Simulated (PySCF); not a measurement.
Computed with PBE-D3(BJ)/def2-TZVP // BP86-D3(BJ)/def2-SVP run with PySCF 2.14.0. Gas-phase values, no solvent. One relaxed conformer stands for a flexible species; it need not be the lowest. 

Reference species: [W(OH)6] (neutral, multiplicity 1).

- mean distance from the central atom to its bonded neighbours = 1.940 Å
- coordination number = 6
- charge on the central atom (Mulliken) = 1.24 e
- LUMO = -3.47 eV

Changed species: [W(OH)3(CH3)3] (3 of 6 OH replaced by CH3; the reference has 0 of 6 OH replaced by CH3).

Q: What does the change do to the mean distance from the central atom to its bonded neighbours, coordination number, charge on the central atom (Mulliken) and LUMO?

A: the mean distance from the central atom to its bonded neighbours increases by 0.119 Å, to 2.059 Å; the coordination number hardly moves; the charge on the central atom (Mulliken) decreases by 0.08 e, to 1.16 e; the LUMO increases by 0.82 eV, to -2.65 eV.
